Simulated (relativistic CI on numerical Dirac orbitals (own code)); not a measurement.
Level scheme of Og XXXI

These numbers are calculated, not measured: Dirac-Coulomb-Breit CI, separate exchange-only KLI orbitals for each configuration, QED by a radiative potential, unscaled Slater integrals (own radial code, finite nucleus).

Configurations in the expansion (outside the closed core [Kr] 4d10 4f14 5p6 5d10): 5s²5f⁸6s², 5s²5f¹⁰, 5s²5f⁹6s, 5s²5f⁸6s6p, 5s²5f⁶6s²6p², 5s²5f⁷6s²7s, 5s5f⁹6s², 5f¹⁰6s². The list is cut by size and lacks configurations that can hold low levels.

The lowest level is 5s²5f⁸6s² ⁵G6, with 31 % of that term; Hund's rules for 5s²5f⁸6s² give ⁷F with J = 6, of which the calculation keeps J, while another term leads.

| No. | Configuration | Term | J | E (cm⁻¹) | % | Next component (%) |
| --- | --- | --- | --- | --- | --- | --- |
| 1 | 5s²5f⁸6s² | ⁵G | 6 | 0.0 | 31 | 23 ³H |
| 2 | 5s²5f⁸6s² | ³F | 4 | 6772.2 | 26 | 22 ⁵D |
| 3 | 5s²5f⁸6s² | ³P | 2 | 28586.1 | 25 | 19 ³D |
| 4 | 5s²5f⁸6s² | ³P | 0 | 57377.5 | 41 | 29 ⁵D |
| 5 | 5s²5f⁸6s² | ⁷F | 5 | 66605.0 | 40 | 28 ⁵G |
| 6 | 5s²5f⁸6s² | ⁷F | 6 | 71353.5 | 34 | 20 ³K |
| 7 | 5s²5f⁸6s² | ⁷F | 3 | 73763.7 | 28 | 24 ⁵D |
| 8 | 5s²5f⁸6s² | ⁵D | 1 | 86505.6 | 38 | 30 ⁷F |
| 9 | 5s²5f⁸6s² | ⁵D | 4 | 86793.7 | 27 | 23 ³H |
| 10 | 5s²5f⁸6s² | ³M | 10 | 93737.2 | 40 | 31 ⁵L |
| 11 | 5s²5f⁸6s² | ³I | 7 | 94115.9 | 27 | 22 ³K |
| 12 | 5s²5f⁸6s² | ³G | 5 | 103062.4 | 19 | 16 ³H |
| 13 | 5s²5f⁸6s² | ³K | 8 | 103105.0 | 34 | 20 ⁵I |
| 14 | 5s²5f⁸6s² | ³L | 9 | 107775.9 | 29 | 25 ⁵K |
| 15 | 5s²5f⁸6s² | ³F | 3 | 108897.5 | 19 | 19 ³G |
| 16 | 5s²5f⁸6s² | ³H | 5 | 109986.2 | 24 | 23 ³G |
| 17 | 5s²5f⁸6s² | ³H | 6 | 110752.1 | 29 | 19 ³I |
| 18 | 5s²5f⁸6s² | ³F | 2 | 115206.7 | 38 | 25 ⁵G |
| 19 | 5s²5f⁸6s² | ³I | 7 | 117918.8 | 30 | 21 ³K |
| 20 | 5s²5f⁸6s² | ³P | 2 | 124431.4 | 22 | 22 ⁵P |
| 21 | 5s²5f⁸6s² | ³F | 4 | 127310.3 | 21 | 20 ⁵G |
| 22 | 5s²5f⁸6s² | ⁵D | 3 | 127519.2 | 28 | 18 ³F |
| 23 | 5s²5f⁸6s² | ³H | 6 | 131330.6 | 23 | 23 ⁵H |
| 24 | 5s²5f⁸6s² | ³H | 4 | 132820.3 | 34 | 22 ¹G |
| 25 | 5s²5f⁸6s² | ³F | 2 | 133651.7 | 25 | 15 ³D |
| 26 | 5f⁹(6H°)6s | ⁷H° | 8 | 133704.7 | 40 | 38 ⁵I° |
| 27 | 5s²5f⁸6s² | ³K | 8 | 135477.1 | 35 | 19 ³L |
| 28 | 5s²5f⁸6s² | ³H | 5 | 141012.5 | 24 | 20 ³I |
| 29 | 5s²5f⁸6s² | ³P | 0 | 143812.0 | 44 | 33 ⁵D |
| 30 | 5s²5f⁸6s² | ³P | 1 | 145456.8 | 27 | 27 ³D |

Energies count from the lowest computed level; ° marks odd parity. Percentages are summed over parent terms; the parents shown are those of the largest component, closed shells are left out there.

The mean weight of the leading LS term, summed over parents, in these 30 levels is 30 %, and that of the leading jj configuration (from the same eigenvectors) 87 %, so jj coupling describes them better and the LS labels are nominal.

At this charge transitions that keep the count of f electrons are usually good to a few per cent. Terms inside the open d or f shell come out 10 to 20 % too wide with unscaled integrals. Levels that differ in their count of f electrons can be misplaced by several ten thousand cm⁻¹, since the correlation energy of f electrons is missing or only estimated; rates across such gaps can be off by orders of magnitude.

LS names give the leading component of a level, which can be under half, so a name can repeat, a term be missing and a line seem to break the LS rules.

Timing: the run behind this needed 32 s on one thread (processor not recorded).
